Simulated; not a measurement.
IK, triplet, at the geometry of the source list (a higher spin typed on purpose: for a closed-shell molecule this is an excited state) (core potentials on I).

Input for the program:
Input:
```yaml
crystal:
  periodic: [false, false, false]
  atoms:
    - {symbol: K, position_ang: [-1.05890000, -0.75220000, -0.90220000]}
    - {symbol: I, position_ang: [1.05890000, 0.75220000, 0.90220000]}
basis:
  gaussian:
    orbitals: def2-SVPD
hamiltonian:
  xc: {name: B97M-V}
magnetization: {spin_polarized: true, initial_magnetization: 2}
```

Question: Predict the number of basis functions from B97M-V/def2-SVPD.

Answer: 62

Question: What is the computed <S^2> (B97M-V/def2-SVPD)?

Answer: 2.002

Question: What is the computed total energy (B97M-V/def2-SVPD)?

Answer: -897.3322 Eh
